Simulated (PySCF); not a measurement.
PySCF input file for C₄H₈Si, SMILES C=C=C(C)[SiH3], ωB97X/def2-TZVP. Geometry optimised at B3LYP-D3(BJ)/def2-SVP. The structure was generated by enumeration, and PubChem lists no compound with its InChIKey, so it may never have been made.

```python
import numpy as np
from pyscf import gto, scf, dft, lo
from pyscf.data import radii
from pyscf.prop.polarizability import rks as pol

mol = gto.M(
    atom='''
    C     0.66977023    2.42513675   -0.00000000
    C     0.12470105    1.23284819    0.00000001
    C    -0.39973008    0.02909480   -0.00000000
    C    -1.89686348   -0.21960320   -0.00000000
    Si    0.77311655   -1.44556747   -0.00000000
    H     0.90655088    2.94339772   -0.93591938
    H     0.90655087    2.94339772    0.93591938
    H    -2.46355826    0.72292338   -0.00000000
    H    -2.19623517   -0.80432625    0.88631647
    H    -2.19623517   -0.80432625   -0.88631647
    H     0.52303626   -2.29453713   -1.20464257
    H     0.52303625   -2.29453713    1.20464258
    H     2.18595636   -0.97890671   -0.00000000
    ''',
    basis='def2-TZVP',
    charge=0,
    spin=0,
    symmetry=True,
    max_memory=1600,
    verbose=4,
)
mf = dft.RKS(mol, xc='wb97x').density_fit(auxbasis='def2-universal-jkfit')
mf.grids.level = 3
mf.conv_tol = 1e-10
mf.max_cycle = 100
mf.kernel()
mf.analyze()

# [left out here: the lines that compute and print the populations, bond orders and multipoles]
```

Program output:

```
PySCF version 2.14.0

[INPUT] verbose = 4
[INPUT] num. atoms = 13
[INPUT] num. electrons = 46
[INPUT] charge = 0
[INPUT] spin (= nelec alpha-beta = 2S) = 0
[INPUT] symmetry True subgroup None
[INPUT] Mole.unit = angstrom
[INPUT] Symbol           X                Y                Z      unit          X                Y                Z       unit  Magmom
[INPUT]  1 C      0.669770230000   2.425136750000   0.000000000000 AA    1.265682301087   4.582844272118   0.000000000000 Bohr   0.0
[INPUT]  2 C      0.124701050000   1.232848190000   0.000000010000 AA    0.235650831946   2.329745432266   0.000000018897 Bohr   0.0
[INPUT]  3 C     -0.399730080000   0.029094800000   0.000000000000 AA   -0.755380374950   0.054981203649   0.000000000000 Bohr   0.0
[INPUT]  4 C     -1.896863480000  -0.219603200000   0.000000000000 AA   -3.584552472889  -0.414989904078   0.000000000000 Bohr   0.0
[INPUT]  5 Si     0.773116550000  -1.445567470000   0.000000000000 AA    1.460978541869  -2.731726612880   0.000000000000 Bohr   0.0
[INPUT]  6 H      0.906550880000   2.943397720000  -0.935919380000 AA    1.713132881183   5.562215566469  -1.768631302873 Bohr   0.0
[INPUT]  7 H      0.906550870000   2.943397720000   0.935919380000 AA    1.713132862286   5.562215566469   1.768631302873 Bohr   0.0
[INPUT]  8 H     -2.463558260000   0.722923380000   0.000000000000 AA   -4.655450403310   1.366127197245   0.000000000000 Bohr   0.0
[INPUT]  9 H     -2.196235170000  -0.804326250000   0.886316470000 AA   -4.150282976438  -1.519956327298   1.674895387991 Bohr   0.0
[INPUT] 10 H     -2.196235170000  -0.804326250000  -0.886316470000 AA   -4.150282976438  -1.519956327298  -1.674895387991 Bohr   0.0
[INPUT] 11 H      0.523036260000  -2.294537130000  -1.204642570000 AA    0.988395284617  -4.336046758346  -2.276444535292 Bohr   0.0
[INPUT] 12 H      0.523036250000  -2.294537130000   1.204642580000 AA    0.988395265720  -4.336046758346   2.276444554189 Bohr   0.0
[INPUT] 13 H      2.185956360000  -0.978906710000   0.000000000000 AA    4.130858840651  -1.849865583399   0.000000000000 Bohr   0.0

nuclear repulsion = 198.821517895929
point group symmetry = Cs
symmetry origin: [1.64324013e-09 4.10810024e-10 2.87567019e-09]
symmetry axis x: [ 1.00000000e+00  1.04072098e-09 -1.73309535e-10]
symmetry axis y: [ 1.04072098e-09 -1.00000000e+00 -5.18745096e-10]
symmetry axis z: [ 1.73309536e-10 -5.18745105e-10  1.00000000e+00]
num. orbitals of irrep A' = 137
num. orbitals of irrep A" = 72
number of shells = 89
number of NR pGTOs = 311
number of NR cGTOs = 209
basis = def2-TZVP
ecp = {}


[settings echo left out]
init E= -447.052850289991
HOMO (A") = -0.272913219996748  LUMO (A") = -0.013673388129078  gap/eV = 7.05428
cycle= 1 E= -446.662429840622  delta_E= 0.39  |g|= 0.239  |ddm|= 2.73
HOMO (A') = -0.340801206001306  LUMO (A') = 0.079794451597337  gap/eV = 11.44499
cycle= 2 E= -446.680583510713  delta_E= -0.0182  |g|= 0.0968  |ddm|= 0.443
HOMO (A") = -0.36138212232461  LUMO (A') = 0.0734028293988693  gap/eV = 11.83110
cycle= 3 E= -446.682924734726  delta_E= -0.00234  |g|= 0.0356  |ddm|= 0.144
HOMO (A') = -0.35626992439586  LUMO (A') = 0.0791531993443435  gap/eV = 11.84847
cycle= 4 E= -446.683305221787  delta_E= -0.00038  |g|= 0.00947  |ddm|= 0.0643
HOMO (A") = -0.356566278183877  LUMO (A') = 0.0787787410530143  gap/eV = 11.84634
cycle= 5 E= -446.683328920043  delta_E= -2.37e-05  |g|= 0.00403  |ddm|= 0.0137
HOMO (A") = -0.356773036994992  LUMO (A') = 0.0788349316239625  gap/eV = 11.85350
cycle= 6 E= -446.683334181182  delta_E= -5.26e-06  |g|= 0.000754  |ddm|= 0.00581
HOMO (A") = -0.356627888841333  LUMO (A') = 0.0789621022920244  gap/eV = 11.85301
cycle= 7 E= -446.683334542364  delta_E= -3.61e-07  |g|= 0.00033  |ddm|= 0.00181
HOMO (A") = -0.356677347452886  LUMO (A') = 0.0789522782742509  gap/eV = 11.85409
cycle= 8 E= -446.683334599127  delta_E= -5.68e-08  |g|= 0.000135  |ddm|= 0.000708
HOMO (A") = -0.356664160687906  LUMO (A') = 0.0789556330199801  gap/eV = 11.85382
cycle= 9 E= -446.683334605441  delta_E= -6.31e-09  |g|= 4.72e-05  |ddm|= 0.000205
HOMO (A") = -0.356666306848131  LUMO (A') = 0.078956341782753  gap/eV = 11.85390
cycle= 10 E= -446.683334606419  delta_E= -9.78e-10  |g|= 1.49e-05  |ddm|= 8.69e-05
HOMO (A") = -0.356664944129466  LUMO (A') = 0.0789569977777163  gap/eV = 11.85388
cycle= 11 E= -446.68333460652  delta_E= -1.01e-10  |g|= 4.3e-06  |ddm|= 3.69e-05
HOMO (A") = -0.356665149985977  LUMO (A') = 0.0789569929917739  gap/eV = 11.85388
cycle= 12 E= -446.683334606529  delta_E= -9.44e-12  |g|= 1.2e-06  |ddm|= 9.46e-06
HOMO (A") = -0.356664929355045  LUMO (A') = 0.0789571045068165  gap/eV = 11.85388
Extra cycle  E= -446.683334606529  delta_E= -1.14e-13  |g|= 8.2e-07  |ddm|= 3.77e-06
converged SCF energy = -446.683334606529
**** SCF Summaries ****
Total Energy =                        -446.683334606529229
Nuclear Repulsion Energy =             198.821517895928650
One-electron Energy =                -1005.570881980148556
[...]
pop of  1 C 3dx2-y2       0.00154
pop of  1 C 4dxy          0.00018
pop of  1 C 4dyz          0.00025
pop of  1 C 4dz^2         0.00001
pop of  1 C 4dxz          0.00008
pop of  1 C 4dx2-y2       0.00016
pop of  1 C 4f-3          0.00059
pop of  1 C 4f-2          0.00014
pop of  1 C 4f-1          0.00094
pop of  1 C 4f+0          0.00021
pop of  1 C 4f+1          0.00021
pop of  1 C 4f+2          0.00017
pop of  1 C 4f+3          0.00166
pop of  2 C 1s            1.99991
pop of  2 C 2s            1.00045
pop of  2 C 3s            0.00239
pop of  2 C 4s            0.00180
pop of  2 C 5s            0.00024
pop of  2 C 2px           1.05760
pop of  2 C 2py           1.12421
pop of  2 C 2pz           1.05297
pop of  2 C 3px           0.00184
pop of  2 C 3py           0.00253
pop of  2 C 3pz           0.00397
pop of  2 C 4px           0.00135
pop of  2 C 4py           0.00214
pop of  2 C 4pz           0.00022
pop of  2 C 3dxy          0.00169
pop of  2 C 3dyz          0.00072
pop of  2 C 3dz^2         0.00224
pop of  2 C 3dxz          0.00089
pop of  2 C 3dx2-y2       0.00061
pop of  2 C 4dxy          0.00043
pop of  2 C 4dyz          0.00016
pop of  2 C 4dz^2         0.00016
pop of  2 C 4dxz          0.00023
pop of  2 C 4dx2-y2       0.00042
pop of  2 C 4f-3          0.00022
pop of  2 C 4f-2          0.00003
pop of  2 C 4f-1          0.00054
pop of  2 C 4f+0          0.00038
pop of  2 C 4f+1          0.00048
pop of  2 C 4f+2          0.00004
pop of  2 C 4f+3          0.00073
pop of  3 C 1s            1.99991
pop of  3 C 2s            1.01929
pop of  3 C 3s            0.00198
pop of  3 C 4s            0.00079
pop of  3 C 5s            0.00003
pop of  3 C 2px           1.01144
pop of  3 C 2py           1.13726
pop of  3 C 2pz           1.12856
pop of  3 C 3px           0.00278
pop of  3 C 3py           0.00236
pop of  3 C 3pz           0.00186
pop of  3 C 4px           0.00046
pop of  3 C 4py           0.00029
pop of  3 C 4pz           0.00010
pop of  3 C 3dxy          0.00069
pop of  3 C 3dyz          0.00148
pop of  3 C 3dz^2         0.00111
pop of  3 C 3dxz          0.00039
pop of  3 C 3dx2-y2       0.00127
pop of  3 C 4dxy          0.00041
pop of  3 C 4dyz          0.00008
pop of  3 C 4dz^2         0.00013
pop of  3 C 4dxz          0.00010
pop of  3 C 4dx2-y2       0.00008
pop of  3 C 4f-3          0.00006
pop of  3 C 4f-2          0.00004
pop of  3 C 4f-1          0.00100
pop of  3 C 4f+0          0.00002
pop of  3 C 4f+1          0.00019
pop of  3 C 4f+2          0.00005
pop of  3 C 4f+3          0.00062
pop of  4 Si 1s           1.99999
pop of  4 Si 2s           1.99968
pop of  4 Si 3s           1.05610
pop of  4 Si 4s           0.00298
pop of  4 Si 5s           0.00019
pop of  4 Si 2px          1.99985
pop of  4 Si 2py          1.99986
pop of  4 Si 2pz          1.99986
pop of  4 Si 3px          0.77697
pop of  4 Si 3py          0.73550
pop of  4 Si 3pz          0.83120
pop of  4 Si 4px          0.00842
pop of  4 Si 4py          0.00928
pop of  4 Si 4pz          0.00922
pop of  4 Si 5px          0.00085
pop of  4 Si 5py          0.00081
pop of  4 Si 5pz          0.00051
pop of  4 Si 6px          0.00006
pop of  4 Si 6py          0.00007
pop of  4 Si 6pz          0.00005
pop of  4 Si 3dxy         0.00728
pop of  4 Si 3dyz         0.01220
pop of  4 Si 3dz^2        0.00659
pop of  4 Si 3dxz         0.00214
pop of  4 Si 3dx2-y2      0.00404
pop of  4 Si 4dxy         0.00110
pop of  4 Si 4dyz         0.00225
pop of  4 Si 4dz^2        0.00132
pop of  4 Si 4dxz         0.00011
pop of  4 Si 4dx2-y2      0.00229
pop of  4 Si 4f-3         0.00043
pop of  4 Si 4f-2         0.00010
pop of  4 Si 4f-1         0.00112
pop of  4 Si 4f+0         0.00005
pop of  4 Si 4f+1         0.00014
pop of  4 Si 4f+2         0.00046
pop of  4 Si 4f+3         0.00042
pop of  5 H 1s            0.85174
pop of  5 H 2s            0.00532
pop of  5 H 3s            0.00252
pop of  5 H 2px           0.00021
pop of  5 H 2py           0.00026
pop of  5 H 2pz           0.00062
pop of  6 H 1s            0.85174
pop of  6 H 2s            0.00532
pop of  6 H 3s            0.00252
pop of  6 H 2px           0.00021
pop of  6 H 2py           0.00026
pop of  6 H 2pz           0.00062
pop of  7 H 1s            0.87167
pop of  7 H 2s            0.00411
pop of  7 H 3s            0.00225
pop of  7 H 2px           0.00025
pop of  7 H 2py           0.00057
pop of  7 H 2pz           0.00002
pop of  8 H 1s            0.87556
pop of  8 H 2s            0.00366
pop of  8 H 3s            0.00220
pop of  8 H 2px           0.00013
pop of  8 H 2py           0.00024
pop of  8 H 2pz           0.00056
pop of  9 H 1s            0.87556
pop of  9 H 2s            0.00366
pop of  9 H 3s            0.00220
pop of  9 H 2px           0.00013
pop of  9 H 2py           0.00024
pop of  9 H 2pz           0.00056
pop of  10 H 1s           1.09905
pop of  10 H 2s           0.00241
pop of  10 H 3s           0.00076
pop of  10 H 2px          0.00019
pop of  10 H 2py          0.00132
pop of  10 H 2pz          0.00282
pop of  11 H 1s           1.09905
pop of  11 H 2s           0.00241
pop of  11 H 3s           0.00076
pop of  11 H 2px          0.00019
pop of  11 H 2py          0.00132
pop of  11 H 2pz          0.00282
pop of  12 H 1s           1.08517
pop of  12 H 2s           0.00273
pop of  12 H 3s           0.00044
pop of  12 H 2px          0.00373
pop of  12 H 2py          0.00051
pop of  12 H 2pz          0.00003
 [note: PySCF takes these on meta-Lowdin orbitals]
 ** Mulliken atomic charges  **
charge of    0C =     -0.32382
charge of    1C =      0.04434
charge of    2C =     -0.26160
charge of    3C =     -0.31481
charge of    4Si =      0.52653
charge of    5H =      0.13932
charge of    6H =      0.13932
charge of    7H =      0.12114
charge of    8H =      0.11765
charge of    9H =      0.11765
charge of   10H =     -0.10656
charge of   11H =     -0.10656
charge of   12H =     -0.09262
Dipole moment(X, Y, Z, Debye): -0.54577,  0.33032,  0.00000
Mulliken charges [-0.2302 -0.0684 -0.1645 -0.3674  0.2579  0.1487  0.1487  0.1314  0.1304
  0.1304 -0.0429 -0.0429 -0.0313] spin [0. 0. 0. 0. 0. 0. 0. 0. 0. 0. 0. 0. 0.]
lowdin charges [-0.2197 -0.0832 -0.2995 -0.2734  0.3207  0.1378  0.1378  0.129   0.129
  0.129  -0.0385 -0.0385 -0.0304] spin [0. 0. 0. 0. 0. 0. 0. 0. 0. 0. 0. 0. 0.]
meta_lowdin charges [-0.3238  0.0443 -0.2616 -0.3148  0.5265  0.1393  0.1393  0.1211  0.1177
  0.1177 -0.1066 -0.1066 -0.0926] spin [0. 0. 0. 0. 0. 0. 0. 0. 0. 0. 0. 0. 0.]
IAO charges [-0.3827  0.0513 -0.32   -0.3995  0.6761  0.1676  0.1676  0.1504  0.1457
  0.1457 -0.1392 -0.1392 -0.1237] spin [0. 0. 0. 0. 0. 0. 0. 0. 0. 0. 0. 0. 0.]
bond order C1-C2: Mayer 1.879, Wiberg (Lowdin) 2.162
bond order C1-C3: Mayer 0.008, Wiberg (Lowdin) 0.305
bond order C2-C3: Mayer 1.824, Wiberg (Lowdin) 1.968
bond order C2-C4: Mayer -0.001, Wiberg (Lowdin) 0.229
bond order C3-C4: Mayer 0.913, Wiberg (Lowdin) 1.231
bond order C2-Si5: Mayer 0.035, Wiberg (Lowdin) 0.273
bond order C3-Si5: Mayer 0.966, Wiberg (Lowdin) 1.042
bond order C4-Si5: Mayer 0.008, Wiberg (Lowdin) 0.140
bond order C1-H6: Mayer 0.947, Wiberg (Lowdin) 0.872
bond order C2-H6: Mayer -0.002, Wiberg (Lowdin) 0.128
bond order C1-H7: Mayer 0.947, Wiberg (Lowdin) 0.872
bond order C2-H7: Mayer -0.002, Wiberg (Lowdin) 0.128
bond order C4-H8: Mayer 0.986, Wiberg (Lowdin) 0.897
bond order C4-H9: Mayer 0.970, Wiberg (Lowdin) 0.896
bond order C4-H10: Mayer 0.970, Wiberg (Lowdin) 0.896
bond order Si5-H11: Mayer 0.954, Wiberg (Lowdin) 0.949
bond order Si5-H12: Mayer 0.954, Wiberg (Lowdin) 0.949
bond order Si5-H13: Mayer 0.966, Wiberg (Lowdin) 0.948
dipole / D [-0.5458  0.3303  0.    ] traceless quadrupole (Buckingham) / D A [[-0.1513  2.5764  0.    ]
 [ 2.5764  1.0761 -0.    ]
 [ 0.     -0.     -0.9248]]
ESP charges [-0.6297  0.1108  0.1039 -0.6323  0.1059  0.244   0.244   0.1876  0.1876
  0.1876 -0.0383 -0.0383 -0.033 ]
Isotropic polarizability 78.6716938841
Polarizability anisotropy 42.8292866721
 [note: PySCF takes this from the diagonal of the tensor only; it omits the xy element, 12.43 bohr^3 in this frame, so the full anisotropy is larger]
```

The calculation finished and met its thresholds.
